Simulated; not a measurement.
Species: the protactinium ion Pa24+. Configuration: [Kr] 4d10 4f14 5s2 5p5. Calculated with a radial shooting solver on a logarithmic mesh with Libxc functionals: non-relativistic Kohn-Sham, LB94 model potential, spin-polarised, spherical densities, point nucleus; open shells are filled with parallel spins first (spin-orbit coupling, left out, can overturn this in heavy ions); relativity is left out, which matters for an element this heavy.

Radial electron density D(r) = 4 pi r^2 rho(r):

```
   r/bohr * D(r) (the largest magnitude, 165, reaches the edge; | marks zero)
 0.001071 | *
 0.001395 |  *
 0.001831 |    *
 0.002384 |       *
 0.003104 |            *
 0.004042 |                 *
 0.005305 |                        *
 0.006908 |                              *
 0.008995 |                                    *
  0.01171 |                                      *
  0.01525 |                                      *
  0.02002 |                                    *
  0.02607 |                                     *
  0.03394 |                                             *
   0.0442 |                                                      *
  0.05801 |                                                      *
  0.07554 |                                                *
  0.09836 |                                                *
   0.1281 |                                                      *
   0.1681 |                                             *
   0.2189 |                                  *
    0.285 |                                     *
   0.3712 |                                 *
   0.4872 |                *
   0.6344 |       *
    0.826 |   *
    1.076 |*
    1.412 *
    1.838 *
```

D(r) has 4 maxima, at r = 0.0125, 0.0510, 0.129, 0.309 bohr, and minima at 0.0212, 0.0852, 0.228 bohr, inside which lie 1.91, 11.41, 31.03 electrons.

Cost: the run behind this took 0.22 s on one thread (processor not recorded).
